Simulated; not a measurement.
Breaking the Al1–H2 bond in AlH6N (SMILES N.[AlH3]) (multiplicity 1 held, fragments rigid). Energies count from the point at 1.597 Å.
Geometry at that point (charge 0, multiplicity 1):
```xyz
8

Al    -0.646    -0.109     0.477
H      0.067    -0.815     1.718
H     -1.093     1.414     0.653
H     -1.525    -1.027    -0.489
N      1.008     0.169    -0.743
H      0.747     0.623    -1.614
H      1.445    -0.719    -0.973
H      1.705     0.750    -0.286
```

Restricted levels (R-, RO-) in cc, def2 and unpolarised 6-31G sets keep to the state of the molecule at rest. U- levels take the lowest unrestricted solution at each point, which mixes spins at long bonds. Active spaces are followed from a long bond inwards. Levels need not reach the same state.

Correlated levels freeze the cores.

Run with an electronic-structure code.

```tsv
level	energy at R = 5.109 Å (kcal/mol)
R-HF/cc-pV(D+d)Z	146.56
R-MP2/cc-pV(D+d)Z	121.76
U-MP2/cc-pV(D+d)Z	84.62
R-CCSD/cc-pV(D+d)Z	94.41
U-CCSD/cc-pV(D+d)Z	87.94
U-CCSD(T)/cc-pV(D+d)Z	87.96
CASSCF(2,2)/cc-pV(D+d)Z	?
SC-NEVPT2 on CASSCF(2,2)/cc-pV(D+d)Z	84.36
FIC-MRCISD+Q on CASSCF(2,2)/cc-pV(D+d)Z	87.92
```

At this distance R-CCSD ends too high (94.41 kcal/mol, against 87.94 from U-CCSD and 87.92 from FIC-MRCISD+Q), as R-HF and R-MP2 do by more: this is a failure of methods built on one closed-shell determinant at a broken bond, not the bond's true energy.

Task: Fill in the missing entries.

Result: 
- CASSCF(2,2)/cc-pV(D+d)Z, energy at R = 5.109 Å (kcal/mol): 79.78

Doubts at one or more of the structures used: a restricted determinant that unrestricted orbitals would lower (R-HF/cc-pV(D+d)Z, R-MP2/cc-pV(D+d)Z, R-CCSD/cc-pV(D+d)Z); a spin-contaminated determinant (U-MP2/cc-pV(D+d)Z, U-CCSD/cc-pV(D+d)Z, U-CCSD(T)/cc-pV(D+d)Z); other coupled-cluster roots lie near (R-CCSD/cc-pV(D+d)Z); T1 above 0.05 (R-CCSD/cc-pV(D+d)Z).
